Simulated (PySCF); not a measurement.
# Ge2H5F2(+)

The system: Ge2H5F2(+), a small molecule (built as: Ge site whose three back bonds go to F, H, H); charge +1, singlet. The structure, one conformer, was relaxed in the gas phase by PBE0-D3(BJ)/def2-SVP. No frequency run checks that it is a minimum.

SMILES: [H][Ge]([H])([F])[H][Ge]([H])([H])[F] (charge +1)

```xyz
9

Ge   -0.779   -1.037    0.891
F     0.819   -1.092    1.513
H    -1.621    0.014    1.595
H    -1.226   -2.397    0.374
H    -0.385   -0.291   -0.604
Ge    0.708    0.976   -0.986
F     0.340    1.967    0.365
H     0.046    1.492   -2.256
H     2.072    0.321   -0.855
```
Atom numbers follow the order of the file, from 1.

Shieldings: GIAO PBE0/pcSseg-1. Shifts are against computed references at the same level: H TMS (σ 31.27 ppm).

**Question.** Give the isotropic shieldings and shifts of the distinct atoms.

**Answer.** 
```csv
atoms,bonded to,σ (ppm),δ (ppm)
Ge1 Ge6,1 F + 3 H,1249.7,-
F2 F7,1 Ge,351.1,-
H3 H9,1 Ge,24.29,6.97
H4 H8,1 Ge,24.17,7.10
H5,2 Ge,27.39,3.88
```

Values are those of this one static structure; atoms that internal rotation interchanges would show their mean in an NMR spectrum.

**Question.** By PBE0/def2-SVPD (TDDFT singlets, Tamm-Dancoff triplets, ionisation by delta-SCF), where does absorption start, and what does vertical ionisation take?

**Answer.** The lowest singlet lies at 6.42 eV (f 0.009), the strongest of the first 6 at 7.12 eV (f 0.386), the lowest triplet at 5.78 eV; vertical ionisation takes 17.56 eV.

Shieldings and excitations lack spin-orbit coupling, which matters at and next to atoms heavier than Zn.

The 2 runs behind this took 2.8 min in all, one thread each of Intel Xeon Platinum 8375C on a shared host, launched as `OMP_NUM_THREADS=1 python cluster_run.py task.json out`.
